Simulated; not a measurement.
All-electron atom: Eu+ in [Kr] 4d10 4f7 5s1 5p6 6s1 6p1 (not the ground configuration).

All-electron calculation, Dirac Kohn-Sham, PBE, spin-unpolarised, spherical densities, finite nucleus; open shells fill j = l - 1/2 first; Fermi nuclear charge, rms radius 5.1115 fm. Program: a radial shooting solver on a logarithmic mesh with Libxc functionals.

Energy parts (Ry):
| part | energy |
|---|---|
| total | -21698.9768 |
| kinetic | 23590.3578 |
| electron-nucleus | -53190.1789 |
| Hartree | 8386.3156 |
| exchange-correlation | -485.4714 |

Orbitals (lengths in bohr, moments of r in powers of bohr; r(max) is where P^2 peaks):
| orbital | occ. | eigenvalue (Ry) | <r> | <1/r> | r(max) | small-component weight |
|---|---|---|---|---|---|---|
| 1s1/2 | 2 | -3551.947 | 0.02232 | 70.22 | 0.01420 | 5.50e-02 |
| 2s1/2 | 2 | -583.7909 | 0.09459 | 16.72 | 0.08072 | 1.21e-02 |
| 2p1/2 | 2 | -553.9316 | 0.07907 | 16.70 | 0.06107 | 1.22e-02 |
| 2p3/2 | 4 | -506.3005 | 0.08580 | 14.82 | 0.06680 | 1.13e-02 |
| 3s1/2 | 2 | -129.1720 | 0.2491 | 6.087 | 0.2291 | 3.82e-03 |
| 3p1/2 | 2 | -116.2679 | 0.2388 | 6.002 | 0.2162 | 3.76e-03 |
| 3p3/2 | 4 | -106.5578 | 0.2517 | 5.528 | 0.2283 | 3.52e-03 |
| 3d3/2 | 4 | -84.21805 | 0.2235 | 5.404 | 0.1818 | 3.40e-03 |
| 3d5/2 | 6 | -82.10498 | 0.2276 | 5.286 | 0.1852 | 3.33e-03 |
| 4s1/2 | 2 | -26.40060 | 0.5663 | 2.537 | 0.5279 | 1.20e-03 |
| 4p1/2 | 2 | -21.41614 | 0.5795 | 2.430 | 0.5330 | 1.13e-03 |
| 4p3/2 | 4 | -19.27797 | 0.6088 | 2.270 | 0.5590 | 1.04e-03 |
| 4d3/2 | 4 | -11.07158 | 0.6487 | 2.049 | 0.5689 | 8.80e-04 |
| 4d5/2 | 6 | -10.68825 | 0.6591 | 2.009 | 0.5774 | 8.57e-04 |
| 5s1/2 | 1 | -4.19227 | 1.364 | 0.9756 | 1.229 | 2.57e-04 |
| 5p1/2 | 2 | -2.82663 | 1.524 | 0.8640 | 1.339 | 2.06e-04 |
| 5p3/2 | 4 | -2.52952 | 1.612 | 0.8092 | 1.412 | 1.85e-04 |
| 4f5/2 | 6 | -1.15769 | 0.9180 | 1.446 | 0.5905 | 4.83e-04 |
| 4f7/2 | 1 | -1.11106 | 0.9315 | 1.429 | 0.5956 | 4.73e-04 |
| 5d3/2 | 0 | -0.80240 | 2.408 | 0.5382 | 1.885 | 8.41e-05 |
| 6s1/2 | 1 | -0.78014 | 3.575 | 0.3538 | 3.197 | 4.05e-05 |
| 5d5/2 | 0 | -0.77758 | 2.460 | 0.5261 | 1.923 | 8.07e-05 |
| 6p1/2 | 1 | -0.52397 | 4.309 | 0.2909 | 3.833 | 2.78e-05 |
| 6p3/2 | 0 | -0.49140 | 4.509 | 0.2774 | 4.017 | 2.58e-05 |
| 7s1/2 | 0 | -0.24347 | 7.767 | 0.1658 | 7.385 | 1.19e-05 |

The highest occupied level is 6p1/2 at -7.129 eV. The configuration is held as typed, so some empty levels lie below it. Summed over all electrons, <r^2> = 71.48 bohr^2, which gives a Langevin (diamagnetic) susceptibility term of -56.6 x 10^-6 cm^3/mol.

Run time: the calculation behind this took 0.19 s of wall time on one thread (processor not recorded).
